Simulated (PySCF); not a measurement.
An unknown is described by computed data only.

Formula: C4H2ClFO2S2.

* Triplet: lowest triplet excitation (Tamm–Dancoff): 3.58 eV [TDA CAM-B3LYP/def2-SVPD]
* Rotational structure: rotational constants A, B, C: 1.380, 0.745, 0.618 GHz [GFN2-xTB]
* 1H NMR: chemical shifts (computed TMS as zero) by class: 7.46 (1 H), 7.05 (1 H) ppm [GIAO PBE0/pcSseg-1]
* NMR, other nuclei: isotropic shieldings of nuclei other than C and H, by class: 27 (2 O), 286 (1 F), 205 (1 S), 298 (1 S), 286 (1 Cl) ppm [GIAO PBE0/pcSseg-1]
* 13C NMR: chemical shifts (computed TMS as zero) by class: 163.8 (1 C), 140.5 (1 C), 137.8 (1 C), 124.5 (1 C) ppm [GIAO PBE0/pcSseg-1]
* Dipole: 5.56 D [CAM-B3LYP/def2-SVPD]
* UV, first state: lowest singlet excitation: 5.22 eV (237 nm, f = 0.151) [TDDFT CAM-B3LYP/def2-SVPD]
* Polarisability: 102.3 au [CAM-B3LYP/def2-SVPD]

Electronic properties: PySCF, gas phase, density fitting. Levels stand in brackets. The structure is a single GFN2-xTB conformer in the gas phase; no vibrational or solvent corrections. Each NMR value is the plain mean over a class of atoms that symmetry, rotation or inversion makes alike.

Question: What is the compound? Reason from the data.

Answer: Numbering: `[O:1]=[S:2](=[O:3])([Cl:4])[c:5]1[s:6][cH:7][cH:8][c:9]1[F:10]`. 4 carbons fall into 4 classes; from least to most shielded: aromatic C–F carbon [C9] (163.8 ppm), aromatic CH next to a ring sulfur [C7] (140.5 ppm), substituted aromatic carbon [C5] (137.8 ppm), aromatic CH carbon [C8] (124.5 ppm). Hydrogen classes from least to most shielded: 1 H on an aromatic CH next to a ring sulfur, C7 (7.46 ppm), 1 H on an aromatic CH carbon, C8 (7.05 ppm). The other shieldings belong to: 27 ppm, sulfonyl oxygen [O1/O3]; 286 ppm, aryl fluorine [F10]; 205 ppm, sulfonyl sulfur [S2]; 298 ppm, thiophene-type sulfur [S6]; 286 ppm, chlorine bonded to S [Cl4]. S1 is mainly HOMO→LUMO (weight 0.89); the largest Löwdin shares of the orbital it empties are 0.23 on the substituted aromatic carbon, 0.21 on the thiophene-type sulfur, 0.18 on the aromatic C–F carbon and 0.16 on the aromatic CH next to a ring sulfur, of the orbital it fills 0.19 on the chlorine bonded to S, 0.15 on the aromatic CH next to a ring sulfur, 0.13 on the sulfonyl sulfur and 0.12 on the thiophene-type sulfur. The optimised geometry has point group C1 and is an asymmetric top. Structure: `O=S(=O)(Cl)c1sccc1F`. Computed isomers that give other values at the same levels: `O=S(=O)(Cl)c1ccc(F)s1` (13C chemical shifts (computed TMS as zero) by class: 185.9 (1 C), 144.9 (1 C), 133.4 (1 C), 113.9 (1 C) ppm); `O=S(=O)(Cl)c1cc(F)cs1` (13C chemical shifts (computed TMS as zero) by class: 166.1 (1 C), 155.5 (1 C), 125.9 (1 C), 123.0 (1 C) ppm). The assignments are read from this structure; whether some other isomer fits the data as well wasn't checked.

Conformer computed: `[O:1]=[S:2](=[O:3])([Cl:4])[c:5]1[s:6][cH:7][cH:8][c:9]1[F:10]`: O1–S2–C5–S6 11°.

Wall-clock times with 12 atoms in the input: PBE0/pcSseg-1 NMR shielding (3 runs), 34 s to 1.9 min each; TDDFT CAM-B3LYP/def2-SVPD, 3 min. They ran on one thread of Arm Neoverse V1 (where recorded). This isn't a like-for-like benchmark. Some hosts were shared, so the times are rough.
